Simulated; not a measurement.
Gas-phase electronic energies from the program, PBE0-D4/def2-TZVP geometries. CCSD(T)/CBS adds triple-zeta CCSD(T) − MP2 to the extrapolated MP2 energy (def2 sets, frozen cores). This one scheme is used for every species. Functionals use def2-TZVPP. B3LYP here is the variant with VWN-RPA as its local correlation; programs differ in this. HSE06 is defined as in plane-wave codes. For Se outer-core shells are correlated without core-valence functions, which leaves a few kJ/mol of doubt a bond. Scalar relativity is left out up to krypton. Each species was taken in one conformer, which may not be the lowest. Close contacts that the SMILES don't draw, and that count in the energies: Se···B 2.31 Å in `BC(O)=[Se]`.

`BC[SiH3]` + `OC=[Se]` → `BC(O)=[Se]` + `C[SiH3]`  (formal exchange of groups at a B–C bond)

Is it downhill or uphill in electronic energy at CCSD(T)/CBS, and by how much? (An estimate is asked.)

The program gave: Downhill: ΔE = -0.31 eV.

What do these levels give: B3LYP-D4, HSE06-D4, PBE-QIDH, RPA@PBE/def2-TZVPP, CCSD(T)/def2-TZVPP, HF/def2-QZVPP? (Estimate.)

The program gave: B3LYP-D4 -0.35, HSE06-D4 -0.44, PBE-QIDH -0.39, RPA@PBE/def2-TZVPP -0.31, CCSD(T)/def2-TZVPP -0.32, HF/def2-QZVPP -0.06 eV.

Largest T1 diagnostic among the species: 0.019.

From PBE to PBE0 (25 % exact exchange), in def2-TZVPP and without D4, ΔE moves by +0.07 eV. In def2-TZVPP, CCSD(T) changes the Hartree–Fock value by −0.25 eV (the triples alone add −0.05 eV) and MP2 changes it by −0.28 eV.

Wall times of runs on species here (5 to 10 atoms): PBE0-D4/def2-TZVPP single point (4 runs), 0.7 to 3.3 s each on 2 to 4 threads; PBE0-D4/def2-TZVP relaxation (4 runs), 2.9 to 27 s each on 2 to 4 threads; MP2/def2-QZVPP single point (3 runs), 9 to 21 s each on 2 threads; PBE0-D4/def2-TZVP vibrational analysis (4 runs), 18 s to 1.9 min each on 2 to 4 threads. They ran on Arm Neoverse V1 or Arm Neoverse V2. The hosts were shared, and the program was a development build.
